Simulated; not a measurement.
Species: Ag2+. Configuration: [Kr] 4d9.

Method: Dirac Kohn-Sham, LDA (Slater exchange, Perdew-Wang correlation), spin-unpolarised, spherical densities, point nucleus; open shells fill j = l - 1/2 first; computed with a radial shooting solver on a logarithmic mesh with Libxc functionals.

Energy parts (eV):
total: -144525.846
kinetic: 151214.979
electron-nucleus: -349630.840
Hartree: 57802.658
exchange-correlation: -3912.643

Orbitals (lengths in bohr, moments of r in powers of bohr):
orbital  occ.  eigenvalue (eV)      <r>      <r^4>  <1/r>
1s1/2       2        -25306.89  0.03114  4.465e-06  49.39
2s1/2       2        -3745.475   0.1347  0.0007928  11.38
2p1/2       2        -3484.330   0.1142  0.0005156  11.36
2p3/2       4        -3309.269   0.1192  0.0005943  10.68
3s1/2       2        -704.7928   0.3690    0.03729  3.977
3p1/2       2        -600.7901   0.3604    0.03687  3.886
3p3/2       4        -569.8904   0.3714    0.04132  3.718
3d3/2       4        -385.0483   0.3440    0.03738  3.556
3d5/2       6        -378.8188   0.3475    0.03876  3.513
4s1/2       2        -117.5561   0.9091      1.324  1.529
4p1/2       2         -84.6310   0.9736      1.862  1.408
4p3/2       4         -79.4246    1.005      2.118  1.354
4d3/2       4         -29.4999    1.302      7.843  1.032
4d5/2       5         -28.8775    1.319      8.271  1.018

The highest occupied level is 4d5/2 at -28.878 eV. Summed over all electrons, <r^2> = 30.05 bohr^2, which gives a Langevin (diamagnetic) susceptibility term of -23.8 x 10^-6 cm^3/mol.

Cost: the calculation behind this took 0.16 s of wall time on one thread (processor not recorded).
